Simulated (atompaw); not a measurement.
**Pseudopotential generation for Lu (Z = 71): PAW (atompaw), PBE, scalar-relativistic.**

| Property | Result |
| --- | --- |
| Element | Lu |
| Generator | atompaw 4.2.0.5 |
| Type | PAW |
| Functional | PBE |
| Relativity | scalar-relativistic |
| Frozen core | [Kr] 4d10 4f14 |
| Valence charge | 11 |
| Reference configuration | 5s2 5p6 5d1 6s1 6p1 |
| Partial waves | 5s (bound): rc 1.85 bohr; 6s (bound): rc 3.00 bohr; 5p (bound): rc 1.90 bohr; 6p (bound): rc 3.00 bohr; 5d (bound): rc 3.00 bohr; 5d channel at 5.1 Ry: rc 3.00 bohr; 5f channel at 0.25 Ry: rc 3.00 bohr |
| Local potential | troulliermartins scheme with l = 4 at 1 Ry, radius 2.80 bohr |
| Core correction | smooth core density matched at 1.90 bohr |
| Augmentation charge | gaussian compensation charge, radius 2.70 bohr; PAW radius 3.00 bohr; waves and projectors: custom rrkj gramschmidtortho |

What the tests gave:

| Property | Result |
| --- | --- |
| Cutoffs needed | 25 Ry and 40 Ry (the cutoffs (Ry, on a coarse ladder) from which the occupation-weighted sum of valence levels, in a spherical-Bessel basis at the reference potential, stays within 10 and 1 mRy of its value at 400 Ry) |
| Ghost test | no extra level below or beside the all-electron valence levels (s, p, d, f tested) (spherical-Bessel basis up to 400 Ry, 20 bohr box) |
| Lowest eigenvalue of the overlap operator | 0.33 (s channel) |
| Overlap eigenvalues printed by atompaw (projector basis) | 0.00945, 0.211, 0.469, 11, 20.5, 224, 341 |
| Share of each valence orbital outside the PAW sphere | 5s 0 %, 6s 64 %, 5p 1 %, 6p 89 %, 5d 33 % |

Generation and tests took about 22 s on one core of a shared server CPU.
